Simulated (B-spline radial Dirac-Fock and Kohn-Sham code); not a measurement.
## Compton profile of Pa⁴⁸⁺

System: the Pa⁴⁸⁺ ion in the configuration 1s2 2s2 2p6 3s2 3p6 3d10 4s2 4p6 4d7.

Level of theory: the impulse approximation on relativistic Hartree-Fock (Dirac-Fock) wave functions, averaged over the configuration; a radial finite-basis atomic code. pz is in atomic units of momentum; subshell profiles are per electron, for a selection of subshells; open shells are spread over both j values by their weights.

| pz | J total | J 2p3/2 | J 3s1/2 | J 3d5/2 | J 4d5/2 |
| --- | --- | --- | --- | --- | --- |
| 0 | 1.724 | 0.0154 | 0.0583 | 0.0251 | 0.0524 |
| 0.65 | 1.718 | 0.0154 | 0.0579 | 0.0251 | 0.0524 |
| 0.89 | 1.712 | 0.0154 | 0.0576 | 0.0251 | 0.0524 |
| 1.2 | 1.702 | 0.0154 | 0.0570 | 0.0251 | 0.0524 |
| 1.7 | 1.680 | 0.0154 | 0.0556 | 0.0251 | 0.0524 |
| 2.3 | 1.643 | 0.0154 | 0.0534 | 0.0251 | 0.0523 |
| 3.1 | 1.576 | 0.0154 | 0.0497 | 0.0251 | 0.0519 |
| 4.2 | 1.453 | 0.0154 | 0.0435 | 0.0250 | 0.0504 |
| 5.8 | 1.231 | 0.0154 | 0.0336 | 0.0249 | 0.0441 |
| 7.9 | 0.9408 | 0.0153 | 0.0214 | 0.0244 | 0.0296 |
| 11 | 0.6421 | 0.0149 | 0.00968 | 0.0224 | 0.0105 |
| 15 | 0.4341 | 0.0139 | 0.00493 | 0.0175 | 0.00330 |
| 20 | 0.2762 | 0.0121 | 0.00458 | 0.0106 | 0.00295 |
| 28 | 0.1392 | 0.00833 | 0.00285 | 0.00370 | 0.00153 |
| 38 | 0.06629 | 0.00448 | 0.000754 | 0.000883 | 0.000401 |

J(0) = 1.724. The 4p3/2 subshell gives the largest part, 16 %.

Mean momentum ⟨p⟩ by subshell (a.u.): 1s1/2 109, 2s1/2 38.8, 2p1/2 50.3, 2p3/2 40.8, 3s1/2 19.5, 3p1/2 23.2, 3p3/2 20.4, 3d3/2 24.4, 3d5/2 23.5, 4s1/2 11.6, 4p1/2 13.0, 4p3/2 12.0, 4d3/2 13.5, 4d5/2 13.2.

Values without a named source are computed, but for edge energies of neutral atoms, which are taken from tables.
